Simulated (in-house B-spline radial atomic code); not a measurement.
Orbital energies and mean radii along the 58-electron series, configuration [Kr] 4d10 4f12. The effective charge is n√(-2ε), a non-relativistic measure. Computed with a radial B-spline atomic code at the basis-set limit: Dirac-Hartree-Fock, average of the configuration, finite nuclei.

```json
{"ion": "Pu36+", "Z": "94", "energy of 4f7/2 (Eh)": "-57.795", "mean radius of 4f7/2 (bohr)": "0.32037", "energy of 4d3/2 (Eh)": "-73.29", "mean radius of 4d3/2 (bohr)": "0.32711", "energy of 4s1/2 (Eh)": "-100.1", "mean radius of 4s1/2 (bohr)": "0.30449", "energy of 4f5/2 (Eh)": "-58.321", "mean radius of 4f5/2 (bohr)": "0.31598", "effective charge of 4f7/2": "43.005"}
{"ion": "Am37+", "Z": "95", "energy of 4f7/2 (Eh)": "-60.647", "mean radius of 4f7/2 (bohr)": "0.3144", "energy of 4d3/2 (Eh)": "-76.544", "mean radius of 4d3/2 (bohr)": "0.32158", "energy of 4s1/2 (Eh)": "-104.35", "mean radius of 4s1/2 (bohr)": "0.29922", "energy of 4f5/2 (Eh)": "-61.209", "mean radius of 4f5/2 (bohr)": "0.31001", "effective charge of 4f7/2": "44.053"}
{"ion": "Cm38+", "Z": "96", "energy of 4f7/2 (Eh)": "-63.562", "mean radius of 4f7/2 (bohr)": "0.30867", "energy of 4d3/2 (Eh)": "-79.868", "mean radius of 4d3/2 (bohr)": "0.31623", "energy of 4s1/2 (Eh)": "-108.72", "mean radius of 4s1/2 (bohr)": "0.29407", "energy of 4f5/2 (Eh)": "-64.162", "mean radius of 4f5/2 (bohr)": "0.30427", "effective charge of 4f7/2": "45.1"}
{"ion": "Bk39+", "Z": "97", "energy of 4f7/2 (Eh)": "?", "mean radius of 4f7/2 (bohr)": "?", "energy of 4d3/2 (Eh)": "?", "mean radius of 4d3/2 (bohr)": "?", "energy of 4s1/2 (Eh)": "?", "mean radius of 4s1/2 (bohr)": "?", "energy of 4f5/2 (Eh)": "?", "mean radius of 4f5/2 (bohr)": "?", "effective charge of 4f7/2": "?"}
{"ion": "Cf40+", "Z": "98", "energy of 4f7/2 (Eh)": "-69.579", "mean radius of 4f7/2 (bohr)": "0.29785", "energy of 4d3/2 (Eh)": "-86.723", "mean radius of 4d3/2 (bohr)": "0.30602", "energy of 4s1/2 (Eh)": "-117.77", "mean radius of 4s1/2 (bohr)": "0.28415", "energy of 4f5/2 (Eh)": "-70.26", "mean radius of 4f5/2 (bohr)": "0.29344", "effective charge of 4f7/2": "47.186"}
{"ion": "Es41+", "Z": "99", "energy of 4f7/2 (Eh)": "-72.681", "mean radius of 4f7/2 (bohr)": "0.29273", "energy of 4d3/2 (Eh)": "-90.256", "mean radius of 4d3/2 (bohr)": "0.30114", "energy of 4s1/2 (Eh)": "-122.46", "mean radius of 4s1/2 (bohr)": "0.27936", "energy of 4f5/2 (Eh)": "-73.406", "mean radius of 4f5/2 (bohr)": "0.28832", "effective charge of 4f7/2": "48.227"}
{"ion": "Fm42+", "Z": "100", "energy of 4f7/2 (Eh)": "?", "mean radius of 4f7/2 (bohr)": "?", "energy of 4d3/2 (Eh)": "?", "mean radius of 4d3/2 (bohr)": "?", "energy of 4s1/2 (Eh)": "?", "mean radius of 4s1/2 (bohr)": "?", "energy of 4f5/2 (Eh)": "?", "mean radius of 4f5/2 (bohr)": "?", "effective charge of 4f7/2": "?"}
{"ion": "Md43+", "Z": "101", "energy of 4f7/2 (Eh)": "-79.073", "mean radius of 4f7/2 (bohr)": "0.28305", "energy of 4d3/2 (Eh)": "-97.531", "mean radius of 4d3/2 (bohr)": "0.2918", "energy of 4s1/2 (Eh)": "-132.2", "mean radius of 4s1/2 (bohr)": "0.27009", "energy of 4f5/2 (Eh)": "-79.89", "mean radius of 4f5/2 (bohr)": "0.27861", "effective charge of 4f7/2": "50.302"}
```

(1) Fill in the row of Bk39+.

(2) Fill in the row of Fm42+.

(3) How does the screening of 4f7/2 change?

## Answers

(1) energy of 4f7/2 (Eh): -66.539; mean radius of 4f7/2 (bohr): 0.30315; energy of 4d3/2 (Eh): -83.26; mean radius of 4d3/2 (bohr): 0.31105; energy of 4s1/2 (Eh): -113.19; mean radius of 4s1/2 (bohr): 0.28905; energy of 4f5/2 (Eh): -67.179; mean radius of 4f5/2 (bohr): 0.29876; effective charge of 4f7/2: 46.144.

(2) energy of 4f7/2 (Eh): -75.846; mean radius of 4f7/2 (bohr): 0.2878; energy of 4d3/2 (Eh): -93.859; mean radius of 4d3/2 (bohr): 0.2964; energy of 4s1/2 (Eh): -127.27; mean radius of 4s1/2 (bohr): 0.27468; energy of 4f5/2 (Eh): -76.615; mean radius of 4f5/2 (bohr): 0.28338; effective charge of 4f7/2: 49.265.

(3) Z less the effective charge goes from 50.99 at Z = 94 to 50.70 at Z = 101; as the effective charge is taken from the energy by the non-relativistic formula, relativistic binding enters this too.

Cost: 8 timed runs behind this needed 0.59 to 1.4 s of wall time each (median 0.81 s), on one thread (processor not recorded).
